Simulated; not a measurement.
# Which method gave which barrier?

Saddle point of C₂H₁₀F₂Si, closed shell (C₂H₈Si (C[SiH2]C) + HF + HF → CH₅FSi ([CH3][SiH2][F]) + CH₄ + HF; bonds formed: Si1–F7, C2–H8, H6–F9; bonds broken: Si1–C2, H6–F7, H8–F9), PBE0-D4/def2-TZVP structure:

```csv
atom,x (Å),y (Å),z (Å)
Si1,-0.6845,0.3213,-0.5256
C2,0.4209,-1.4450,-0.7425
H3,-1.8926,-0.5517,-0.6780
H4,-0.6542,1.0963,-1.7813
C5,-0.9689,1.1629,1.1043
H6,1.6496,0.5944,0.3898
F7,1.3222,1.1702,-0.4667
H8,0.8439,-0.8323,0.2867
F9,1.6611,-0.3044,1.1835
H10,1.4708,-1.7502,-0.8252
H11,-0.2099,-2.2847,-0.4702
H12,0.2064,-1.1454,-1.7780
H13,-1.9991,1.5329,1.0944
H14,-0.2852,1.9892,1.2856
H15,-0.8807,0.4466,1.9234
```

Program: an electronic-structure code. Basis: def2-TZVPP, with def2-QZVPP for the basis limit. Cores are frozen in the correlated methods. Extrapolation: Hartree–Fock as exp(−7.88 √X), correlation as X^−2.97. Four methods, as single points on the PBE0-D4 structures, gave these electronic barriers from the start structure: 31.17, 33.21, 43.42, 63.91 kcal/mol.

Question: The methods were, in alphabetical order, CCSD(T), HF, PBE-D4, r2SCAN-D4. Which gave which? (Judge from chemistry; the calculation decides.)

Answer: The calculation gives: PBE-D4 31.17; r2SCAN-D4 33.21; CCSD(T) 43.42; HF 63.91 kcal/mol. For comparison, CCSD(T) at an estimated basis limit (MP2 extrapolated from triple and quadruple zeta, plus CCSD(T) − MP2 in triple zeta) gives 42.90 kcal/mol.

No T1 diagnostic of these runs exceeds 0.012.

Labels in which every atom is bracketed show which atoms are joined, not bond orders.

For scale, one of the runs: CCSD(T)/def2-TZVPP, 306 basis functions, launched by `dft run in.yaml --threads 8 --pin off --events-out ev --progress --plain --max-ram 19148MiB`. Time: 4.4 min of wall clock on 8 CPU threads of an Intel Xeon; the host was shared. Peak host memory: 11 GiB.
